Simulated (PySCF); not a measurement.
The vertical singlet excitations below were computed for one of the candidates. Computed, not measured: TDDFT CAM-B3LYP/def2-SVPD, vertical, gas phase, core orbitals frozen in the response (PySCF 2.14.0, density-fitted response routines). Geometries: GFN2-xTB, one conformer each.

```tsv
state	E (eV)	λ (nm)	f
S1	6.08	203.8	0.103
S2	6.81	182.1	0.0044
S3	6.89	179.9	0.0029
S4	7.06	175.5	0.0053
S5	7.50	165.3	0.054
S6	7.69	161.2	0.061
S7	7.79	159.1	0.025
S8	7.81	158.7	0.224
```

Triplets computed (Tamm–Dancoff): 3.96, 5.25, 6.16 eV.

Orbital energies (eV): HOMO-3 -10.03, HOMO-2 -9.96, HOMO-1 -9.58, HOMO -8.47, LUMO 0.58, LUMO+1 1.03, LUMO+2 1.59.

Question: Which structure fits?
A. `O=C1CO[C@H](CO)[SiH2]1`
B. `C[P@@](=O)(O)c1ccoc1`
C. `O1C[C@H](F)C=C(C1)C#C`
D. `OCc1ccc(F)cc1`

Answer: B. Its S1, at 6.08 eV, is the highest among the candidates; the nearest of the others has S1 at 5.50 eV. S1 is HOMO→LUMO (96%). Löwdin shares by element: HOMO carbon 84% or more (atoms not listed hold the other 16%); LUMO carbon 53% or more, oxygen 18% or more (atoms not listed hold the other 29%). At the same level the other candidates give, for their lowest levels:
- `OCc1ccc(F)cc1`: 5.41 eV (f 0.012); 6.14 eV (f 0.035); 6.86 eV (f 0.131); 7.05 eV (f 0.470); 7.09 eV (f 0.084); T1 4.12 eV; HOMO -8.56, LUMO 0.33 eV
- `C#CC1=C[C@@H](F)COC1`: 5.50 eV (f 0.118); 5.69 eV (f 0.184); 6.27 eV (f 0.011); 6.35 eV (f 0.013); 6.92 eV (f 0.006); T1 3.49 eV; HOMO -8.54, LUMO -0.11 eV
- `O=C1CO[C@H](CO)[SiH2]1`: 3.20 eV (f 0.001); 5.77 eV (f 0.007); 6.05 eV (f 0.056); 6.40 eV (f 0.002); 6.67 eV (f 0.014); T1 2.61 eV; HOMO -8.23, LUMO -0.53 eV

Conformer computed: `[CH3:1][P@@:2](=[O:3])([OH:4])[c:5]1[cH:6][cH:7][o:8][cH:9]1`: C1–P2–C5–C6 112°, H–O4–P2–C1 -136°.

Timing: 4 timed runs behind this (TDDFT CAM-B3LYP/def2-SVPD; inputs of 16 atoms) took 46 to 76 s of wall time each, on one thread of Arm Neoverse V2 or Intel Xeon 6975P-C (where recorded). Some hosts were shared with other jobs, which can slow a run.
